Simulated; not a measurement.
Molecule: C5H10O, net charge 0, singlet state. SMILES: CCC(=O)CC

Atoms: C1, C2, C3, O4, C5, C6, H7, H8, H9, H10, H11, H12, H13, H14, H15, H16. Bonds: C1-C2, C1-H7, C1-H8, C1-H9, C2-C3, C2-H10, C2-H11, C3-O4, C3-C5, C5-C6, C5-H12, C5-H13, C6-H14, C6-H15, C6-H16.

Optimised bond lengths (Å) and angles (degrees) at several levels: HF/def2-TZVP with the program; SVWN5/def2-TZVP with the program; PBE/def2-TZVP with the program; r2SCAN/def2-TZVP with the program; B3LYP-D3(BJ)/def2-TZVP with the program; PBE0/def2-TZVP with the program; wB97X-V/def2-TZVP with the program.

| coordinate | HF/def2-TZVP | SVWN5/def2-TZVP | PBE/def2-TZVP | r2SCAN/def2-TZVP | B3LYP-D3(BJ)/def2-TZVP | PBE0/def2-TZVP | wB97X-V/def2-TZVP |
|---|---|---|---|---|---|---|---|
| C1-C2 | 1.521 | 1.502 | 1.523 | 1.518 | 1.521 | 1.514 | 1.521 |
| C1-H7 | 1.082 | 1.101 | 1.098 | 1.091 | ? | 1.091 | 1.092 |
| C1-H9 | 1.084 | 1.100 | 1.099 | 1.092 | ? | 1.092 | 1.093 |
| C2-C3 | 1.517 | 1.499 | 1.524 | 1.517 | 1.519 | 1.513 | 1.519 |
| C2-H10 | 1.087 | 1.108 | 1.105 | 1.098 | ? | 1.097 | 1.098 |
| C3-O4 | 1.187 | 1.212 | 1.220 | 1.211 | 1.209 | 1.206 | 1.209 |
| C2-C1-H7 | 111.0 | 110.8 | 111.0 | 110.8 | ? | 111.0 | 110.8 |
| C2-C1-H9 | 110.2 | 111.5 | 110.8 | 110.8 | ? | 110.8 | 110.7 |

Task: Fill in the missing entries.

Result: 
- C1-H7, B3LYP-D3(BJ)/def2-TZVP: 1.090
- C1-H9, B3LYP-D3(BJ)/def2-TZVP: 1.091
- C2-H10, B3LYP-D3(BJ)/def2-TZVP: 1.096
- C2-C1-H7, B3LYP-D3(BJ)/def2-TZVP: 110.9
- C2-C1-H9, B3LYP-D3(BJ)/def2-TZVP: 110.6
